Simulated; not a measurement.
Reactions of C2H8GaN (`C[NH][GaH][CH3]`).

Computed with an electronic-structure code on PBE0-D4/def2-TZVP structures; ΔE is electronic, products minus reactants. CCSD(T)/CBS is the MP2 limit (def2-TZVPP, def2-QZVPP) plus CCSD(T) − MP2 in def2-TZVPP, frozen cores. This one scheme is used for every species. DFT in def2-TZVPP. B3LYP here is the variant with VWN-RPA as its local correlation; programs differ in this. Elements past krypton have def2 core potentials. For Ga, Ge, In outer-core shells are correlated without core-valence functions, which leaves a few kJ/mol of doubt a bond. Scalar relativity is left out up to krypton. One conformer a species, not always the lowest.

| reaction | B3LYP-D4 (eV) | ωB97M-V (eV) | r2SCAN-D4 (eV) | PBE-D4 (eV) | CCSD(T)/CBS(def2) (eV) |
| --- | --- | --- | --- | --- | --- |
| `C[NH][GaH][CH3]` + `C=C([SiH3])CC` → `C[CH2][GaH][CH3]` + `C=C([SiH3])NC` | 0.78 | 0.79 | 0.75 | 0.70 | 0.88 |
| `C[NH][GaH][CH3]` + `N=C=O` → `[CH3][GaH][N]=C=O` + CH₃NH₂ | -0.44 | -0.46 | -0.42 | -0.36 | -0.43 |
| `C[NH][GaH][CH3]` + `FCS` → `CSCF` + `[CH3][GaH][NH2]` | -0.38 | -0.42 | -0.43 | -0.40 | -0.42 |
| `C[NH][GaH][CH3]` + `N[SiH](O)O` → `CO[SiH](N)O` + `C[NH][GaH2]` | 0.84 | 0.89 | 0.90 | 0.90 | 0.98 |
| `C[NH][GaH][CH3]` + `N[SiH](S)Cl` → `CS[SiH](N)Cl` + `C[NH][GaH2]` | 0.44 | 0.46 | 0.47 | 0.44 | 0.52 |
| `C[NH][GaH][CH3]` + `[SiH]S` → `C[Si]S` + `[CH3][GaH][NH2]` | -0.79 | -0.85 | -0.86 | -0.81 | -0.85 |
| `C[NH][GaH][CH3]` + `[NH2][InH][OH]` → `[CH3][GaH][NH2]` + `C[NH][InH][OH]` | 0.04 | 0.03 | 0.04 | 0.05 | 0.03 |
| `C[NH][GaH][CH3]` + `C=N` → `C=[N][GaH][CH3]` + CH₃NH₂ | 0.22 | 0.26 | 0.21 | 0.22 | 0.29 |
| `C[NH][GaH][CH3]` + `CC[N](C)[Al]([Cl])[Cl]` → `CC[N](C)[GaH][CH3]` + `C[NH][Al]([Cl])[Cl]` | -0.03 | -0.01 | -0.02 | -0.02 | -0.03 |
| `C[NH][GaH][CH3]` + `F[CH2][GeH2][Cl]` → `[CH3][GaH][CH2]F` + `C[NH][GeH2][Cl]` | 0.34 | 0.32 | 0.36 | 0.35 | 0.36 |

Largest T1 diagnostic: 0.018, for `N=C=O`.

Wall times of runs on species here (4 to 18 atoms): PBE-D4/def2-TZVPP single point (27 runs), 1.1 to 15 s each on 2 to 4 threads, plus one NVIDIA H100 GPU for 2 of the runs; PBE0-D4/def2-TZVP vibrational analysis (20 runs), 11 s to 2.9 min each on 2 to 4 threads. They ran on various AMD EPYC, Arm Neoverse and Intel Xeon processors (where recorded). Some hosts and some GPUs were shared, so the times are rough. The program was a development build.
